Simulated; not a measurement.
Reactions of `C[SiH2]O`.

Program: an electronic-structure code. Geometries: PBE0-D4/def2-TZVP. ΔE: electronic, gas phase. CBS: MP2 limit from def2 TZ/QZ plus the TZ coupled-cluster correction, frozen cores. This one scheme is used for every species. Functionals use def2-TZVPP. B3LYP here is the variant with VWN-RPA as its local correlation; programs differ in this. def2 core potentials past Kr. For Ge, Se, Te outer-core shells are correlated without core-valence functions, which leaves a few kJ/mol of doubt a bond. Scalar relativity is left out up to krypton. Each species was taken in one conformer, which may not be the lowest.

| reaction | MP2/CBS(def2) (kJ/mol) | B3LYP-D4 (kJ/mol) | CCSD/CBS(def2) (kJ/mol) |
| --- | --- | --- | --- |
| `C[SiH2]O` + `SS` → `O[SiH2]SS` + CH₄ | -79 | -75 | -70 |
| `C[SiH2]O` + `O[SiH](O)O[SiH2]F` → `C[SiH](O)O[SiH](O)O` + `F[SiH3]` | -11 | -13 | -11 |
| `C[SiH2]O` + `C=[CH][GeH2][OH]` → `O[SiH2]/C=[CH]\[GeH2][OH]` + CH₄ | -9 | -12 | -6 |
| `C[SiH2]O` + H₂Te → `C[SiH2][TeH]` + H₂O | 15 | 31 | 26 |
| `C[SiH2]O` + `N[SiH](O)S` → `CS[SiH](N)O` + silanol | 61 | 59 | 63 |
| `C[SiH2]O` + `BN[SiH](C)C` → `BN([SiH2]C)[SiH](C)C` + H₂O | 35 | 43 | 42 |
| `C[SiH2]O` + `C=N[SiH2][AlH][SiH3]` → `C=N[SiH2][SiH2]O` + `[CH3][AlH][SiH3]` | 13 | 12 | 16 |
| `C[SiH2]O` + `BO[SiH]([SiH3])Cl` → `O[SiH2][SiH]([SiH3])Cl` + `BOC` | 198 | 176 | 189 |
| `C[SiH2]O` + H₂Se → `O[SiH2][SeH]` + CH₄ | -78 | -72 | -71 |
| `C[SiH2]O` + `S[SiH](Cl)Cl` → `C[SiH2]S[SiH](Cl)Cl` + H₂O | 8 | 17 | 20 |

Task: Give the CCSD(T)/CBS values in the same order. (An estimate is asked.)

Result: the program gave: -74, -12, -8, 22, 62, 38, 14, 186, -73, 14 kJ/mol.

Largest T1 diagnostic: 0.014, for `C=N[SiH2][AlH][SiH3]`.

Wall-clock times of runs on species here (3 to 21 atoms): PBE0-D4/def2-TZVPP single point (27 runs), 0.2 to 9 s each on 2 to 4 threads, plus one NVIDIA H100 GPU for 4 of the runs; PBE0-D4/def2-TZVP vibrational analysis (18 runs), 0.8 s to 3.4 min each on 2 to 4 threads. They ran on various AMD EPYC and Arm Neoverse processors (where recorded). Some hosts and some GPUs were shared, so the times are rough. The program was a development build.
